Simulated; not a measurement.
## Reading a saddle point

A first-order saddle point of BHSF2, singlet, PBE0-D4/def2-TZVP, with one imaginary mode of 512i cm⁻¹:

B1  (0.002, 0.240, -0.507)
F2  (-0.138, 0.372, 1.174)
S3  (0.256, -1.409, -0.715)
H4  (0.018, -0.636, 1.026)
F5  (-0.138, 1.433, -0.977)
(Å)

Basis: def2-TZVPP and def2-QZVPP; cores frozen in the correlated methods. Extrapolation: Hartree–Fock as exp(−7.88 √X), correlation as X^−2.97.

Question: Which contacts change along the imaginary mode, and what lies on either side? (Judge from chemistry; the calculation decides.)

Answer: The calculation gives: The step is BHSF₂ ([F][B]([F])[SH]) → BSF + HF, with the molecules in contact on both sides. Shortening one way: F2–H4; lengthening the same way: B1–F2, S3–H4.
```csv
pair,one side (Å),saddle (Å),other side (Å)
F2–H4,2.63,1.03,0.93
B1–F2,1.32,1.69,3.01
S3–H4,1.34,1.92,2.37
```

Question: Which side is lower, and how far does the saddle lie above each? (Judge from chemistry; the value comes from the calculation.)

Answer: By the calculation: The side with B1–F2, S3–H4 short is lower by 195.6 kJ/mol; the saddle lies 244.3 kJ/mol above it and 48.7 kJ/mol above the other (CCSD(T) at an estimated basis limit (MP2 extrapolated from triple and quadruple zeta, plus CCSD(T) − MP2 in triple zeta); electronic energies).

No T1 diagnostic of these runs exceeds 0.016.

Labels in which every atom is bracketed show which atoms are joined, not bond orders.

For scale, one of the runs: CCSD(T)/def2-TZVPP, 149 basis functions, launched by `dft run in.yaml --threads 2 --pin off --events-out ev --progress --plain --max-ram 4352MiB`. The run took 7.5 s on 2 CPU threads of an Intel Xeon 6975P-C (shared host), with 1.1 GiB of host memory at its peak.
